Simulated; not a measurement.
Program: an electronic-structure code.

The input (input.yaml):

```yaml
crystal:
  periodic: [false, false, false]
  atoms:
    - { symbol: Al, position_ang: [-0.610464, 1.014447, -0.493084] }
    - { symbol: C, position_ang: [0.391914, 0.522813, 1.207065] }
    - { symbol: "N", position_ang: [1.147437, -0.156414, 1.819681] }
    - { symbol: Sn, position_ang: [1.293748, -1.675403, -0.109434] }
    - { symbol: H, position_ang: [-2.153964, 0.627684, -0.424869] }
    - { symbol: H, position_ang: [0.012456, 2.311115, -1.184137] }
    - { symbol: H, position_ang: [0.325375, -0.349049, -1.189031] }
    - { symbol: H, position_ang: [-0.314404, -2.352394, 0.31811] }
basis:
  gaussian: { orbitals: def2-SVP }
hamiltonian:
  xc: pbe
  dispersion: d4
neb:
  order_check: false
  images: 5
  f_tol: 0.03
  max_iterations: 8
  initial_path: idpp
  final_atoms:
    - { symbol: Al, position_ang: [-0.6092015, 1.01862958, -0.49331046] }
    - { symbol: C, position_ang: [0.38680726, 0.52067233, 1.20886065] }
    - { symbol: "N", position_ang: [1.14674751, -0.15651903, 1.81846851] }
    - { symbol: Sn, position_ang: [1.29121653, -1.67639365, -0.10819954] }
    - { symbol: H, position_ang: [0.03153993, 2.30622803, -1.18404385] }
    - { symbol: H, position_ang: [-2.15693946, 0.64850122, -0.43201941] }
    - { symbol: H, position_ang: [0.31469972, -0.35428237, -1.18618044] }
    - { symbol: H, position_ang: [-0.31277199, -2.3640371, 0.32072555] }
  relax_end_points: true
```

Run as:

```bash
$ dft run input.yaml --threads 2 --pin off --max-ram 3072MiB --backend cpu --events-out ev --progress --plain --runs-dir out
```

Does this input run?

The input was rejected before any iteration.

```
Error: invalid value for `basis.gaussian`: such a run doesn't read neb.relax_end_points; remove what it names
```

Timing: the PBE-D4/def2-SVP path search behind this (8 atoms in its input) lasted 0.03 s of wall time on 2 threads of Arm Neoverse N1. The host was shared with other jobs. The program was a development build.
